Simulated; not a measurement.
Question: The astatine anion At-, [Rn], held by a Watson sphere: a shell of charge +1 at radius R that stands for the Madelung well of a crystal (potential energy -1/R inside, -1/r outside, in hartree with lengths in bohr). All-electron calculation, scalar-relativistic Kohn-Sham, r2SCAN, spin-polarised, spherical densities, finite nucleus; meta-GGA in the generalised Kohn-Sham scheme; Fermi nuclear charge, rms radius of each element as measured or else 0.836 A^(1/3) + 0.57 fm. Program: a radial shooting solver on a logarithmic mesh with Libxc functionals.

| R (bohr) | e(5d) (eV) | e(6s) (eV) | e(6p) (eV) | <r> 6p (bohr) | sum of <r^2> (bohr^2) | X-ray form factor at sin(theta)/lambda = 0.1 1/angstrom |
|---|---|---|---|---|---|---|
| 2.68 | -40.093 | -20.170 | -7.487 | 2.625 | 84.30 | 80.757 |
| 2.98 | -39.790 | -19.773 | -7.225 | 2.662 | 85.77 | 80.699 |
| 4.11 | -38.837 | -18.549 | -6.146 | 2.763 | 90.11 | 80.553 |
| 4.7 | -38.374 | -18.024 | -5.621 | 2.793 | 91.58 | 80.513 |
| 6.28 | -37.305 | -16.901 | -4.479 | 2.833 | 93.69 | 80.470 |

Estimate the row for R = 5.32 bohr.

Answer: e(5d) (eV) -37.920; e(6s) (eV) -17.537; e(6p) (eV) -5.126; <r> 6p (bohr) 2.814; sum of <r^2> (bohr^2) 92.66; X-ray form factor at sin(theta)/lambda = 0.1 1/angstrom 80.489.

Time and hardware: 6 timed runs behind this took 0.23 to 0.24 s of wall time each (median 0.24 s), on one thread of Arm Neoverse V2. The hosts were shared with other jobs, which can slow a run.
